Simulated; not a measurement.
Input (RPA@PBE/def2-QZVPP):
A basis named .json is the Basis Set Exchange file of that set.

Input:
```yaml
crystal:
  periodic: [false, false, false]
  atoms:
    - {symbol: Rb, position_ang: [0.00000000, 0.00000000, 0.00000000]}
basis:
  gaussian:
    orbitals: def2-QZVPP.json
hamiltonian:
  xc: pbe
magnetization: {spin_polarized: true, initial_magnetization: 1}
correlation: {method: rpa, electrons: outside_noble_gas}
scf: {lower_state_search: full}
```

Output:

```
Functional definition: PBE
integrals: 0.02 GiB planned
389 factors; integrals over basis functions are off by at most 2.4e-4 eV
mean field: 0.15 GiB planned
mean field evaluation 1: about -655.3148 eV, gradient 1.2e0 eV
mean field evaluation 2: about -655.3102 eV, gradient 1.1e0 eV
mean field evaluation 4: about -655.3197 eV, gradient 2.0e-2 eV
mean field evaluation 8: about -655.3197 eV, gradient 5.9e-4 eV
mean field evaluation 16: about -653.9294 eV, gradient 1.3e0 eV
mean field evaluation 32: about -655.3197 eV, gradient 2.4e-3 eV
mean field evaluation 64: about -655.3197 eV, gradient 6.9e-6 eV
mean field -655.31972015 eV, -24.0825555239 hartree, gradient 5.5e-6 eV, S^2 0.750124; 4 other end points of the search recorded, 0 dependent functions left out
4 core orbitals not correlated
reference -647.62720889 eV, -23.7998609491 hartree; 1, 0 occupied and 58, 59 virtual orbitals, 389 factors
Total energy: -648.04981067 eV, -23.8153912780 hartree
```
